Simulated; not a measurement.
`S/C=[CH]\[GeH3]` and `F/C=[CH]/[GeH3]` differ in one atom or group (the configuration at the double bond changes too).

PBE0-D4/def2-TZVP geometries, multiplicity 1. Each molecule was computed in one conformer, which needn't be the lowest.

Scalar relativity is left out up to krypton.

```tsv
property	`S/C=[CH]\[GeH3]`
HOMO–LUMO gap (ωB97M-V/def2-TZVPP) / eV	10.35
HOMO energy (ωB97M-V/def2-TZVPP) / eV	-8.76
LUMO energy (PBE0/def2-TZVPP) / eV	-0.44
HOMO–LUMO gap (B3LYP/def2-TZVPP) / eV	5.80
LUMO energy (B3LYP/def2-TZVPP) / eV	-0.64
HOMO energy (PBE/def2-TZVPP) / eV	-5.59
```

Q: What does the change do to each property? (Estimate.)

A: the program gave:
```tsv
property	`F/C=[CH]/[GeH3]`	shift
HOMO–LUMO gap (ωB97M-V/def2-TZVPP) / eV	12.03	1.68
HOMO energy (ωB97M-V/def2-TZVPP) / eV	-9.99	-1.23
LUMO energy (PBE0/def2-TZVPP) / eV	-0.11	0.33
HOMO–LUMO gap (B3LYP/def2-TZVPP) / eV	7.19	1.39
LUMO energy (B3LYP/def2-TZVPP) / eV	-0.36	0.28
HOMO energy (PBE/def2-TZVPP) / eV	-6.54	-0.95
```

With PBE0 the HOMO falls by 1.11 eV and the LUMO rises by 0.33 eV, so the gap widens by about 1.44 eV. PBE moves the HOMO by -0.95 eV and ωB97M-V by -1.23 eV.

Positive LUMOs are unbound, so they and the gaps depend on the basis.

B3LYP here is the variant with VWN-RPA as its local correlation; programs differ in this.

Wall times of runs on species here (9 to 10 atoms): PBE0-D4/def2-TZVPP single point (2 runs), 1.7 to 2.5 s each; B97M-V/def2-TZVPP single point, 6 s; wB97M-V/def2-TZVPP single point (2 runs), 7 to 8.5 s each; PBE0-D4/def2-TZVP relaxation (2 runs), 13 to 29 s each; PBE0-D4/def2-TZVP vibrational analysis, 1.8 min. They ran on 4 threads of Arm Neoverse V2 or Intel Xeon at 2.8 GHz. The hosts were shared, and the program was a development build.
